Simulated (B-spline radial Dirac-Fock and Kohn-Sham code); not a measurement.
## Rf⁸¹⁺: scattering cross sections and density moments

System: the Rf⁸¹⁺ ion in the configuration [Ar] 3d5 (predicted ground configuration).

Input file task.json (cfg lists n, l and occupation; rrms is the nuclear radius in fm):

```json
{"items": [{
  "Z": 104,
  "q": 81,
  "cfg": [[1, 0, 2], [2, 0, 2], [2, 1, 6], [3, 0, 2], [3, 1, 6], [3, 2, 5]],
  "A": 267,
  "rrms": 5.9532,
  "do": ["scatter"],
  "s": [0.0, 0.05, 0.1, 0.15, 0.2, 0.25, 0.3, 0.35, 0.4, 0.45, 0.5, 0.6, 0.7, 0.8, 0.9, 1.0, 1.1, 1.2, 1.4, 1.6, 1.8, 2.0, 2.5, 3.0, 3.5, 4.0, 5.0, 6.0],
  "pz": [0, 0.1, 0.2, 0.3, 0.4, 0.5, 0.6, 0.8, 1.0, 1.2, 1.4, 1.6, 1.8, 2.0, 2.5, 3.0, 4.0, 5.0, 7.0, 10.0, 15.0, 20.0, 30.0, 40.0, 60.0, 100.0],
  "hv_scatter": [2000, 5000, 8047.8, 17479.3, 30000, 50000, 100000, 200000]
}]}
```

Run with: `python xray_run.py task.json out`

Model: Dirac-Fock orbitals of the configuration average with a finite nucleus. Program: a radial B-spline solver.

| Item | Value |
| --- | --- |
| Sum of ⟨r⟩ | 1.901 bohr |
| Sum of ⟨r²⟩ | 0.2277 bohr² |
| Sum of ⟨1/r⟩ | 739.62 per bohr |
| Langevin diamagnetic susceptibility | -0.180 × 10⁻⁶ cm³/mol |
| Lamb shielding (α²/3)Σ⟨1/r⟩ | 13130 ppm |

Coherent scattering is the Thomson cross section weighted by f₀², without anomalous dispersion; incoherent scattering is Klein-Nishina weighted by S. The Lamb formula is the non-relativistic shielding expression. Electron correlation is left out. A dash stands where the photon energy is too low for the impulse approximation behind that column.

| hν (keV) | coherent (b) | incoherent (b) | incoherent per electron (b) |
| --- | --- | --- | --- |
| 2 | 351.2 | – | – |
| 5 | 347.8 | – | – |
| 8.0478 | 341.4 | – | – |
| 17.4793 | 306.6 | – | – |
| 30 | 243.4 | – | – |
| 50 | 156.1 | – | – |
| 100 | 66.08 | 5.931 | 0.258 |
| 200 | 23.48 | 6.782 | 0.295 |

Values without a named source are computed, but for edge energies of neutral atoms, which are taken from tables.
